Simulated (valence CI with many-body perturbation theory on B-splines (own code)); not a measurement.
Ds69+: magnetic and hyperfine properties of the levels

Level of theory: configuration interaction combined with many-body perturbation theory (CI+MBPT): five valence electrons over a frozen Dirac-Fock core [Kr], radial functions for each j: 7 s, 7 p, 8 d, 6 f, 4 g, 1 h, with the one-electron correlation potential Σ1 (screened to all orders), the two-electron term Σ2, the three-electron term Σ3, Breit, model QED; selected single and double excitations, second order for the rest, scaled by the run's own slope (own B-spline code, finite nucleus).

The last digits are not significant, and no measured levels were compared; by estimate large intervals hold to a few tenths of a per cent, small ones and those within an open d or f shell to about a per cent. Excitations out of the core, of the other parity, are not computed and may begin above about 247 eV (a cautious bound); beyond it only levels of the ground parity were kept, without lifetimes.

A/g_I is the dipole constant over the nuclear g factor μ/I (μ in nuclear magnetons, uniformly magnetised nucleus), B/Q the quadrupole constant per barn. Both hold the static response of the core; the bare values leave it out. Large factors of s and p1/2 electrons are usually good to 5 to 10 %; those of open d and f shells near neutrality can be off by tens of per cent, and small factors of p3/2, d and f electrons come from cancelling terms and can be off by a factor of two or in sign, in half-filled shells by more. B is blank for J = 1/2, where it vanishes, and for nearly pure S terms. Energies count from the lowest level.

Levels are named by their leading jj configuration (3d3/2^4 stands for four electrons in 3d with j = 3/2), which in mixed levels can hold well under half, so a name can repeat and another be missing. Letters in brackets count levels of one name in rising energy.

| Level | E (× 10³ cm⁻¹) | g | A/g_I (MHz) | A/g_I bare | B/Q (MHz/b) | B/Q bare |
| --- | --- | --- | --- | --- | --- | --- |
| (4d3/2^4 4d5/2) J=5/2 | 0.00 | 1.212 | 45600 | 48900 | 107000 | 102000 |
| (4d3/2^3 4d5/2^2) J=5/2 [a] | 1080.6 | 1.308 | 22100 | 26200 | 30200 | 28300 |
| (4d3/2^3 4d5/2^2) J=7/2 [a] | 1140.8 | 1.168 | 51300 | 53900 | 127000 | 122000 |
| (4d3/2^3 4d5/2^2) J=11/2 | 1152.0 | 1.084 | 72100 | 74000 | -26800 | -27500 |
| (4d3/2^3 4d5/2^2) J=3/2 [a] | 1152.1 | 1.097 | 72900 | 75100 | 96400 | 92800 |
| (4d3/2^3 4d5/2^2) J=9/2 | 1182.1 | 1.123 | 62800 | 65000 | 122000 | 117000 |
| (4d3/2^3 4d5/2^2) J=5/2 [b] | 1204.9 | 1.115 | 65200 | 67300 | -13300 | -12600 |
| (4d3/2^3 4d5/2^2) J=7/2 [b] | 1225.5 | 1.049 | 80800 | 82400 | -144000 | -139000 |
| (4d3/2^3 4d5/2^2) J=1/2 | 1234.5 | 1.670 | -50800 | -42700 |  |  |
| (4d3/2^3 4d5/2^2) J=3/2 [b] | 1333.9 | 0.813 | 132000 | 131000 | -140000 | -135000 |
| (4d3/2^2 4d5/2^3) J=5/2 [a] | 2213.4 | 1.347 | 9340 | 13600 | 2710 | 2640 |
| (4d3/2^2 4d5/2^3) J=7/2 [a] | 2265.2 | 1.206 | 43000 | 46000 | -1420 | -1380 |
| (4d3/2^2 4d5/2^3) J=11/2 | 2270.6 | 1.092 | 69200 | 71100 | 699 | 722 |
| (4d3/2^2 4d5/2^3) J=9/2 [a] | 2279.6 | 1.140 | 58300 | 60700 | -4300 | -4160 |
| (4d3/2^2 4d5/2^3) J=13/2 | 2301.9 | 1.065 | 75700 | 77400 | -6.63 | 36.3 |
| (4d3/2^2 4d5/2^3) J=1/2 [a] | 2305.3 | 0.394 | 232000 | 227000 |  |  |
| (4d3/2^2 4d5/2^3) J=3/2 [a] | 2315.3 | 1.151 | 56000 | 58500 | -241 | -313 |
| (4d3/2^2 4d5/2^3) J=5/2 [b] | 2318.9 | 1.017 | 86600 | 87800 | -4270 | -4040 |
| (4d3/2^2 4d5/2^3) J=9/2 [b] | 2351.3 | 1.098 | 68000 | 70000 | 860 | 837 |
| (4d3/2^2 4d5/2^3) J=7/2 [b] | 2363.2 | 0.980 | 95400 | 96300 | -2590 | -2470 |
| (4d3/2^2 4d5/2^3) J=3/2 [b] | 2371.3 | 0.865 | 122000 | 121000 | 5400 | 5330 |
| (4d3/2^2 4d5/2^3) J=5/2 [c] | 2372.4 | 1.050 | 79000 | 80500 | 2960 | 2760 |
| (4d3/2^2 4d5/2^3) J=1/2 [b] | 2407.9 | 1.728 | -76300 | -68400 |  |  |
| (4d3/2^2 4d5/2^3) J=7/2 [c] | 2411.6 | 1.023 | 85500 | 86700 | 2240 | 2130 |
| (4d3/2^2 4d5/2^3) J=9/2 [c] | 2458.9 | 1.100 | 67500 | 69500 | 12100 | 11700 |
| (4d3/2^2 4d5/2^3) J=3/2 [c] | 2535.7 | 1.174 | 50600 | 53300 | -10700 | -10400 |
| (4d3/2^2 4d5/2^3) J=5/2 [d] | 2564.3 | 1.172 | 50800 | 53500 | 9270 | 9010 |
| (4d3/2 4d5/2^4) J=5/2 [a] | 3412.6 | 1.271 | 24900 | 28200 | -34000 | -32000 |
| (4d3/2 4d5/2^4) J=7/2 [a] | 3467.5 | 1.175 | 50500 | 53200 | -133000 | -128000 |
| (4d3/2 4d5/2^4) J=11/2 | 3479.0 | 1.074 | 72800 | 74500 | 26500 | 27300 |
| (4d3/2 4d5/2^4) J=3/2 [a] | 3480.8 | 1.041 | 76400 | 77500 | -97900 | -94200 |
| (4d3/2 4d5/2^4) J=9/2 | 3512.0 | 1.116 | 63300 | 65300 | -130000 | -125000 |
| (4d3/2 4d5/2^4) J=5/2 [b] | 3536.5 | 1.107 | 65100 | 67000 | 18800 | 17900 |
| (4d3/2 4d5/2^4) J=7/2 [b] | 3555.1 | 1.029 | 82500 | 83700 | 152000 | 147000 |
| (4d3/2 4d5/2^4) J=1/2 | 3579.7 | 1.498 | -41200 | -36500 |  |  |
| (4d3/2 4d5/2^4) J=3/2 [b] | 3675.1 | 0.837 | 131000 | 130000 | 147000 | 142000 |

Run time: the calculation behind this needed 3 min of wall time on one thread of Intel Xeon at 2.3 GHz. The host was shared with other jobs, which can slow a run.
